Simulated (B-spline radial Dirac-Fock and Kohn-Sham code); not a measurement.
**Form factor and incoherent scattering function of Cf⁴⁴⁺**

System: the Cf⁴⁴⁺ ion in the configuration 1s2 2s2 2p6 3s2 3p6 3d10 4s2 4p6 4d10 4f8.

The computed values come from a radial B-spline solver: Dirac-Fock orbitals of the configuration average with a finite nucleus. f₀ is the Fourier transform of the spherical electron density, S the Waller-Hartree incoherent function, and s = sin θ/λ. The electron scattering factor follows from the Mott-Bethe formula f_e = 0.023934 Å⁻¹·(Z − f₀)/s².

```
s (Å⁻¹)      f₀       S  f_e (Å)
      0  54.000   0.000        –
   0.05  53.945   0.040  421.763
    0.1  53.781   0.159  105.833
   0.15  53.510   0.356   47.326
    0.2  53.133   0.628   26.846
   0.25  52.654   0.973   17.365
    0.3  52.078   1.385   12.212
   0.35  51.409   1.861    9.103
    0.4  50.652   2.394    7.083
   0.45  49.815   2.980    5.695
    0.5  48.904   3.611    4.700
    0.6  46.889   4.988    3.398
    0.7  44.670   6.474    2.605
    0.8  42.310   8.024    2.083
    0.9  39.872   9.598    1.718
      1  37.415  11.164    1.450
    1.1  34.992  12.698    1.246
    1.2  32.650  14.184    1.086
    1.4  28.340  16.981    0.851
    1.6  24.670  19.542    0.686
    1.8  21.692  21.895    0.564
      2  19.360  24.073    0.471
    2.5  15.615  28.880    0.315
      3  13.390  32.814    0.225
    3.5  11.582  35.921    0.169
      4   9.901  38.361    0.132
      5   7.207  41.949    0.087
      6   5.658  44.517    0.061
```

f₀ starts at the number of electrons, 54, and has fallen to half at s ≈ 1.47 Å⁻¹. The sum of ⟨r²⟩ over the electrons is 2.976 bohr². For an ion f_e diverges as s goes to zero, because of the net charge.
